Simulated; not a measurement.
All-electron atom: La in [Xe] 5d1 6s2 (the NIST ground configuration). Calculated with a radial shooting solver on a logarithmic mesh with Libxc functionals: scalar-relativistic Kohn-Sham, exchange-only r2SCAN, spin-polarised, spherical densities, finite nucleus; open shells are filled with parallel spins first (spin-orbit coupling, left out, can overturn this in heavy ions); meta-GGA in the generalised Kohn-Sham scheme; Fermi nuclear charge, rms radius 4.855 fm.

X-ray form factor f0, the Fourier transform of the density (f0(0) = 57):

sin(theta)/lambda (1/angstrom)  f0 (electrons)
0.05                                    55.342
0.1                                     51.956
0.15                                    48.504
0.2                                     45.210
0.25                                    42.081
0.3                                     39.211
0.4                                     34.390
0.5                                     30.518
0.6                                     27.226
0.8                                     22.018
1                                       18.538
1.25                                    15.709
1.5                                     13.462
2                                        9.520

Run time: the calculation behind this took 0.25 s (wall time) on one thread of AMD EPYC 7R43. The host was shared, so the time is rough.
